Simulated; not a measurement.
Program: an electronic-structure code. Geometries: PBE0-D4/def2-TZVP. ΔE: electronic, gas phase. CBS: MP2 limit from def2 TZ/QZ plus the TZ coupled-cluster correction, frozen cores. This one scheme is used for every species. DFT in def2-TZVPP. B3LYP here is the variant with VWN-RPA as its local correlation; programs differ in this. One conformer a species, not always the lowest.

Reaction (formal exchange of groups at the Si–C bond): `OC(F)[SiH](F)F` + `C=C` → `F[SiH2]F` + `C=CC(O)F`

(1) Is it downhill or uphill in electronic energy at CCSD(T)/CBS, and by how much? (Best estimate.)

(2) What do these levels give: r2SCAN-D4, PBE0-D4, B3LYP-D4, ωB97X-V, ωB97M-V, B2PLYP, PBE, PBE0, B3LYP, HF/def2-TZVPP, CCSD(T)/def2-TZVPP, CCSD/CBS(def2)? (Best estimate.)

Largest T1 diagnostic among the species: 0.012.

Answers

(1) The program gave: Downhill: ΔE = -12.9 kJ/mol.

(2) The program gave: r2SCAN-D4 -11.6, PBE0-D4 -12.0, B3LYP-D4 -7.5, ωB97X-V -12.3, ωB97M-V -10.5, B2PLYP -12.0, PBE -9.1, PBE0 -12.7, B3LYP -8.8, HF/def2-TZVPP -16.2, CCSD(T)/def2-TZVPP -15.4, CCSD/CBS(def2) -12.3 kJ/mol.

From PBE to PBE0 (25 % exact exchange), in def2-TZVPP and without D4, ΔE moves by −3.7 kJ/mol.

Wall times of runs on species here (5 to 10 atoms): PBE0-D4/def2-TZVPP single point (4 runs), 0.5 to 2.7 s each; CCSD(T)/def2-TZVPP single point (4 runs), 1.7 s to 4.2 min each. They ran on 2 to 4 threads of various AMD EPYC and Arm Neoverse processors. The hosts were shared, so the times are rough. The program was a development build.
